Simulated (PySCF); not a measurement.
Substituent chemical shifts

Parent skeleton `[O:1]=[c:2]1[cH:3][cH:4][cH:5][cH:6][o:7]1`; one hydrogen on atom 4 is replaced by X. Hydrogens on one atom are averaged.

Calculated, not measured (PySCF): GFN2-xTB geometry, shieldings: GIAO PBE0/pcSseg-1. Averaged over atoms made equivalent by symmetry, fast rotation or ring inversion, in vacuum, one conformer, relativity neglected.

Scale: H2O for ¹⁷O (σref 336.08); TMS for ¹³C (σref 186.93) and ¹H (σref 31.72) (reference shieldings calculated alike).

Parent (X = H): O1 429.5, C2 163.4, C3 123.9, C4 148.7, C5 110.2, C6 161.7, O7 310.9, H(C3) 6.42, H(C5) 6.11 ppm. Effects are Δδ = δ(X) − δ(H), positive for deshielding.

Task: Give Δδ (ppm) for X = nPr, COOCH3, OCHO.

Result: 
| X | SMILES | O1 | C2 | C3 | C4 | C5 | C6 | O7 | H(C3) | H(C5) |
| --- | --- | --- | --- | --- | --- | --- | --- | --- | --- | --- |
| nPr | CCCc1ccoc(=O)c1 | -10.9 | +0.2 | -2.1 | +14.9 | +1.5 | -1.0 | -6.4 | -0.29 | -0.18 |
| COOCH3 | COC(=O)c1ccoc(=O)c1 | +16.8 | +0.9 | +2.0 | +0.1 | -0.8 | -0.6 | +0.0 | +0.65 | +0.79 |
| OCHO | O=COc1ccoc(=O)c1 | +6.6 | +0.6 | -13.4 | +19.1 | -3.4 | -0.7 | -5.9 | +1.39 | -0.16 |

Task: Which position responds most, and to which substituents?

Result: O1: from -10.9 ppm with nPr to +16.8 ppm with COOCH3.

Unscaled 17O shifts of doubly bonded oxygen tend to come out too high, by tens of ppm or more. Experimental scales use liquid or dissolved standards, which lie at an offset from isolated H2O (liquid H2O: subtract about 36 ppm).

Cost: 4 timed runs behind this (PBE0/pcSseg-1 NMR shielding; inputs of 11 to 20 atoms) took 9.2 to 79 s of wall time each, on one thread of Intel Xeon at 2.5 GHz (where recorded). Some hosts were shared, so the times are rough.
